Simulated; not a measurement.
This geometry of C$_{2}$H$_{3}$BO (7 atoms, charge 0, multiplicity 1) is a first-order saddle point.

Computed with an electronic-structure code, RKS PBE0-D4/6-31G.

```xyz
7
Properties=species:S:1:pos:R:3
O -0.873 1.408 -0.791
C -0.387 0.695 0.281
B 0.494 -0.447 0.167
C 1.283 -1.535 0.134
H -1.751 1.164 -1.134
H -0.670 1.122 1.248
H 1.904 -2.408 0.094
```

Q: Which two structures does it join? (They come from a converged band through this point; their orientation in space is the band's.)

A: No bond is made or broken. The dihedral H5–O1–C2–B3 goes from 0 to 180°.

Image 0:

```xyz
7
Properties=species:S:1:pos:R:3
O -1.179 1.386 -0.430
C -0.291 0.831 0.423
B 0.410 -0.427 0.209
C 1.023 -1.586 -0.041
H -1.309 0.841 -1.232
H -0.179 1.471 1.295
H 1.524 -2.516 -0.224
```

Image 6:

```xyz
7
Properties=species:S:1:pos:R:3
O -1.193 1.012 -0.857
C -0.341 0.635 0.127
B 0.439 -0.588 0.079
C 1.209 -1.678 0.164
H -1.650 1.857 -0.689
H -0.279 1.323 0.974
H 1.815 -2.561 0.203
```

Q: How far does it lie above each of them?

A: 0.70 eV above the first and 0.45 eV above the second. This is the barrier of this one path; another mechanism may lie lower. Limits of this set-up: no polarisation functions.

Time of the run: 51 s on 1 thread of Arm Neoverse V1, with other jobs on the host, peak memory 0.2 GiB.
